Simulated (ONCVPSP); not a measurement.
Pseudopotential generation for Ba: ONCV, PBE, scalar-relativistic.

ONCVPSP 4.0.1 was run on this input:

```
# ATOM AND REFERENCE CONFIGURATION
# atsym  z   nc   nv     iexc    psfile
  Ba 56.00    9    2        4      upf
#
#   n    l    f
    1    0    2.00
    2    0    2.00
    2    1    6.00
    3    0    2.00
    3    1    6.00
    3    2   10.00
    4    0    2.00
    4    1    6.00
    4    2   10.00
    5    0    2.00
    5    1    6.00
#
# PSEUDOPOTENTIAL AND OPTIMIZATION
# lmax
    3
#
#   l,   rc,      ep,       ncon, nbas, qcut
    0    1.75    0.00    4    7    4.20
    1    2.35    0.00    5   10    6.70
    2    1.75    0.34    3    6    5.50
    3    1.90    0.08    3    7    6.50
#
# LOCAL POTENTIAL
# lloc, lpopt,  rc(5),   dvloc0
    4    5    1.60    6.00
#
# VANDERBILT-KLEINMAN-BYLANDER PROJECTORs
# l, nproj, debl
    0    2    0.70
    1    2    2.10
    2    2    2.40
    3    2    2.00
#
# MODEL CORE CHARGE
# icmod, fcfact, rcfact
    3    5.25    1.15
#
# LOG DERIVATIVE ANALYSIS
# epsh1, epsh2, depsh
   -3.00    5.00    0.02
#
# OUTPUT GRID
# rlmax, drl
    6.00    0.01
#
# TEST CONFIGURATIONS
# ncnf
    4
# nvcnf
#   n    l    f
    3
    5    0    2.00
    5    1    6.00
    6    0    2.00
#
    3
    5    0    2.00
    5    1    6.00
    6    0    1.00
#
    3
    5    0    2.00
    5    1    6.00
    6    0    1.50
#
    4
    5    0    2.00
    5    1    6.00
    6    0    1.00
    6    1    1.00
#
```

Command:

```bash
oncvpsp.x < Ba.dat > Ba.out
```

Output (shortened: citation, most of the input echo, consistency checks and plot data are left out):

```
ONCVPSP  (Optimized Norm-Conservinng Vanderbilt PSeudopotential)
scalar-relativistic version 4.0.1

#   n    l    f        energy (Ha)
    1    0    2.00    -1.3697544E+03
    2    0    2.00    -2.1689093E+02
    2    1    6.00    -1.9452952E+02
    3    0    2.00    -4.6146013E+01
    3    1    6.00    -3.8978188E+01
    3    2   10.00    -2.8571180E+01
    4    0    2.00    -9.4225409E+00
    4    1    6.00    -7.1106481E+00
    4    2   10.00    -3.7543009E+00
    5    0    2.00    -1.6898046E+00
    5    1    6.00    -1.1358191E+00

Reference configufation results
  iterations    21
  all-electron total energy (Ha)   -8.13500083D+03

Begin loop to  construct optimized pseudo wave functions
and semi-local pseudopoentials for all angular momenta

WARNING wellstate: negative energy specified for n= 6 l=  0
WARNING scattering state with energy  0.25000000
WARNING will be used for the first projector

   Wellstate for l =  0  n =  7
     eigenvalue =   0.2500
     asymptotic potential =   0.7500
     half-point radius =  5.2594

Calculating optimized projector #   1

 for l=   0

    Fraction of norm inside rc  0.628298
    Optimizing pswf for qcut=   4.19 a_B^-1,  ecut=   8.77 Ha
    Residual kinetic energy error=  6.11D-03 Ha

    Energy error per electron        Cutoff
         Ha          eV             Ha
         0.01000     0.27211        8.10
         0.00100     0.02721       28.36
         0.00010     0.00272       38.30
         0.00001     0.00027       44.97

Calculating optimized projector #   2

 for l=   0

    Fraction of norm inside rc  0.054021
    Optimizing pswf for qcut=   4.19 a_B^-1,  ecut=   8.77 Ha
    Residual kinetic energy error=  3.28D-03 Ha

    Energy error per electron        Cutoff
         Ha          eV             Ha
         0.01000     0.27211        7.26
         0.00100     0.02721       11.45
         0.00010     0.00272       29.46
         0.00001     0.00027       40.10

   Wellstate for l =  1  n =  7
     eigenvalue =   0.9642
     asymptotic potential =   1.4642
     half-point radius =  4.1765

Calculating optimized projector #   1

 for l=   1

    Fraction of norm inside rc  0.785334
    Optimizing pswf for qcut=   6.69 a_B^-1,  ecut=  22.40 Ha
    Residual kinetic energy error=  1.97D-07 Ha

    Energy error per electron        Cutoff
         Ha          eV             Ha
         0.01000     0.27211        9.65
         0.00100     0.02721       13.61
         0.00010     0.00272       16.61
         0.00001     0.00027       18.92

Calculating optimized projector #   2

 for l=   1

    Fraction of norm inside rc  0.110711
    Optimizing pswf for qcut=   6.69 a_B^-1,  ecut=  22.40 Ha
    Residual kinetic energy error=  3.36D-07 Ha

    Energy error per electron        Cutoff
         Ha          eV             Ha
         0.01000     0.27211        9.85
         0.00100     0.02721       14.07
         0.00010     0.00272       17.11
         0.00001     0.00027       19.40

WARNING wellstate: moderately localized bound state found for n= 5 l=  2
WARNING scattering state with energy  0.05000000
WARNING will be used for the first projector

   Wellstate for l =  2  n =  6
     eigenvalue =   0.0500
     asymptotic potential =   0.5500
     half-point radius =  5.8105

   Wellstate for l =  2  n =  7
     eigenvalue =   2.4500
     asymptotic potential =   2.9500
     half-point radius =  3.3960

Calculating optimized projector #   1

 for l=   2

    Fraction of norm inside rc  0.083454
    Optimizing pswf for qcut=   5.50 a_B^-1,  ecut=  15.12 Ha
    Residual kinetic energy error=  4.56D-05 Ha

    Energy error per electron        Cutoff
         Ha          eV             Ha
         0.01000     0.27211        3.78
         0.00100     0.02721        5.21
         0.00010     0.00272        7.57
         0.00001     0.00027       46.05

Calculating optimized projector #   2

 for l=   2

    Fraction of norm inside rc  0.094424
    Optimizing pswf for qcut=   5.50 a_B^-1,  ecut=  15.12 Ha
    Residual kinetic energy error=  7.24D-03 Ha

    Energy error per electron        Cutoff
         Ha          eV             Ha
         0.01000     0.27211        7.69
         0.00100     0.02721       55.58
         0.00010     0.00272       85.68

WARNING wellstate: localized bound state found for n= 4 l= 3
WARNING this state with energy -0.38039760
WARNING will be used for the first projector

   Wellstate for l =  3  n =  6
     eigenvalue =   1.6196
     asymptotic potential =   2.1196
     half-point radius =  3.5805

Calculating optimized projector #   1

 for l=   3

    Fraction of norm inside rc  0.750027
    Optimizing pswf for qcut=   6.50 a_B^-1,  ecut=  21.10 Ha
    Residual kinetic energy error=  5.32D-03 Ha

    Energy error per electron        Cutoff
         Ha          eV             Ha
         0.01000     0.27211       20.02
         0.00100     0.02721       57.18

Calculating optimized projector #   2

 for l=   3

    Fraction of norm inside rc  0.149027
    Optimizing pswf for qcut=   6.50 a_B^-1,  ecut=  21.10 Ha
    Residual kinetic energy error=  3.71D-02 Ha

    Energy error per electron        Cutoff
         Ha          eV             Ha
         0.01000     0.27211       32.80
         0.00100     0.02721       77.78
         0.00010     0.00272      127.87

Construct Vanderbilt / Kleinmman-Bylander projectors

B matrix Hermiticity error, ll=   0
   1   2   -1.5500E-04

  Orthonormal projector coefficients  4.9430E+00  1.1437E+00

B matrix Hermiticity error, ll=   1
   1   2   -1.5807E-04

  Orthonormal projector coefficients  3.0383E+00  3.3010E-01

B matrix Hermiticity error, ll=   2
   1   2    1.0782E-04

  Orthonormal projector coefficients  1.1748E+01  7.2949E-01

B matrix Hermiticity error, ll=   3
   1   2   -1.9034E-04

  Orthonormal projector coefficients -9.5805E+00 -4.0864E+00

Model core correction analysis
  based on d2Exc/dn_idn_j

d2excae - all-electron derivatives

   -2.605576D-02   -2.291717D-02
   -2.291706D-02   -2.340310D-02

d2excps - pseudofunction derivatives with no core correction

   -3.305882D-02   -2.685265D-02
   -2.685349D-02   -2.545895D-02

rms 2nd derivative error    4.589468E-03

rmatch, rhocmatch    1.2664    2.8055

Teter function model core charge with specified parameters

d2excps - pseudofunction derivatives with core correction

   -2.790961D-02   -2.419340D-02
   -2.419361D-02   -2.412720D-02

rms 2nd derivative error    1.343452E-03

Pseudoatom total energy  -24.995168

Diagnostic tests using Vanderbilt-Kleinman-Bylander pseudopotentials
  1 or more projectors used as specified by nproj input data

   l    rcore       rmatch      e in        delta e   norm test  slope test

   0   1.7598137   1.8132454  -1.6898046  -0.0000071   1.0000948   1.0001142
   0   1.7598137   1.8132454   0.2500000   0.0000093   1.0002837   1.0002837

   1   2.3592162   2.4308471  -1.1358191  -0.0000017   1.0000618   1.0000701
   1   2.3592162   2.4308471   0.9641809   0.0000251   1.0001747   1.0001747

   2   1.7598137   1.8132454   0.0500000  -0.0001547   0.9999801   0.9999801
   2   1.7598137   1.8132454   2.4500000   0.0003973   1.0003935   1.0003935

   3   1.9021310   1.9598839  -0.3803976  -0.0002363   0.9997900   0.9989304
   3   1.9021310   1.9598839   1.6196024  -0.0012220   1.0004250   1.0004250

 Testing for bound ghosts
   n   l    E NL Schr. Eq   E Basis Diag.   E Cutoff

   1   0       -1.689812       -1.689724     60.67

   2   1       -1.135821       -1.135810     89.93

   3   2       -0.474907       -0.450205     58.92

   4   3       -0.380634       -0.377831     81.80

 Testing for highly-localized positive-energy ghosts
       l    <radius>/rc     E Basis Diag.   E Cutoff

Test configuration 0

   n   l     f        eae           eps        diff
   1   0  2.0000-1369.75439333
   2   0  2.0000 -216.89093282
   2   1  6.0000 -194.52951872
   3   0  2.0000  -46.14601288
   3   1  6.0000  -38.97818831
   3   2 10.0000  -28.57117975
   4   0  2.0000   -9.42254091
   4   1  6.0000   -7.11064805
   4   2 10.0000   -3.75430092
   5   0  2.0000   -1.68980461   -1.68981170   -7.09D-06
   5   1  6.0000   -1.13581909   -1.13582084   -1.75D-06

    Total energies and differences
      AE_ref= -8.13500083D+03  AE_tst= -8.13500083D+03  dif=  0.00D+00
      PS_ref= -2.49951678D+01  PS_tst= -2.49951678D+01  dif= -2.13D-14
      PSP excitation error=  2.13D-14

Test configuration 1

   n   l     f        eae           eps        diff
   1   0  2.0000-1369.29264064
   2   0  2.0000 -216.42985192
   2   1  6.0000 -194.06843521
   3   0  2.0000  -45.68531165
   3   1  6.0000  -38.51749017
   3   2 10.0000  -28.11043303
   4   0  2.0000   -8.96320065
   4   1  6.0000   -6.65153335
   4   2 10.0000   -3.29572544
   5   0  2.0000   -1.23751751   -1.23738568    1.32D-04
   5   1  6.0000   -0.68855370   -0.68858545   -3.17D-05
   6   0  2.0000   -0.11870029   -0.11870679   -6.50D-06

    Total energies and differences
      AE_ref= -8.13500083D+03  AE_tst= -8.13556470D+03  dif= -5.64D-01
      PS_ref= -2.49951678D+01  PS_tst= -2.55591177D+01  dif= -5.64D-01
      PSP excitation error=  8.43D-05

Test configuration 2

   n   l     f        eae           eps        diff
   1   0  2.0000-1369.50398918
   2   0  2.0000 -216.64096746
   2   1  6.0000 -194.27955283
   3   0  2.0000  -45.89629567
   3   1  6.0000  -38.72847327
   3   2 10.0000  -28.32143240
   4   0  2.0000   -9.17372085
   4   1  6.0000   -6.86197691
   4   2 10.0000   -3.50598332
   5   0  2.0000   -1.44575548   -1.44567860    7.69D-05
   5   1  6.0000   -0.89524465   -0.89527609   -3.14D-05
   6   0  1.0000   -0.27872394   -0.27873669   -1.28D-05

    Total energies and differences
      AE_ref= -8.13500083D+03  AE_tst= -8.13536764D+03  dif= -3.67D-01
      PS_ref= -2.49951678D+01  PS_tst= -2.53620268D+01  dif= -3.67D-01
      PSP excitation error=  5.22D-05

Test configuration 3

   n   l     f        eae           eps        diff
   1   0  2.0000-1369.39297433
   2   0  2.0000 -216.53009471
   2   1  6.0000 -194.16867885
   3   0  2.0000  -45.78550340
   3   1  6.0000  -38.61768157
   3   2 10.0000  -28.21063070
   4   0  2.0000   -9.06321213
   4   1  6.0000   -6.75151500
   4   2 10.0000   -3.39563435
   5   0  2.0000   -1.33665232   -1.33654356    1.09D-04
   5   1  6.0000   -0.78710384   -0.78713734   -3.35D-05
   6   0  1.5000   -0.19627931   -0.19628941   -1.01D-05

    Total energies and differences
      AE_ref= -8.13500083D+03  AE_tst= -8.13548619D+03  dif= -4.85D-01
      PS_ref= -2.49951678D+01  PS_tst= -2.54805968D+01  dif= -4.85D-01
      PSP excitation error=  7.15D-05

Test configuration 4

   n   l     f        eae           eps        diff
   1   0  2.0000-1369.33582098
   2   0  2.0000 -216.47305983
   2   1  6.0000 -194.11160482
   3   0  2.0000  -45.72859242
   3   1  6.0000  -38.56076564
   3   2 10.0000  -28.15371519
   4   0  2.0000   -9.00633493
   4   1  6.0000   -6.69462176
   4   2 10.0000   -3.33871458
   5   0  2.0000   -1.27981532   -1.27971871    9.66D-05
   5   1  6.0000   -0.72974169   -0.72974879   -7.10D-06
   6   0  1.0000   -0.13997597   -0.13998083   -4.85D-06
   6   1  1.0000   -0.06387071   -0.06387332   -2.61D-06

    Total energies and differences
      AE_ref= -8.13500083D+03  AE_tst= -8.13549012D+03  dif= -4.89D-01
      PS_ref= -2.49951678D+01  PS_tst= -2.54845352D+01  dif= -4.89D-01
      PSP excitation error=  8.15D-05
```

The run took about 4.2 s on one core of a shared server CPU.
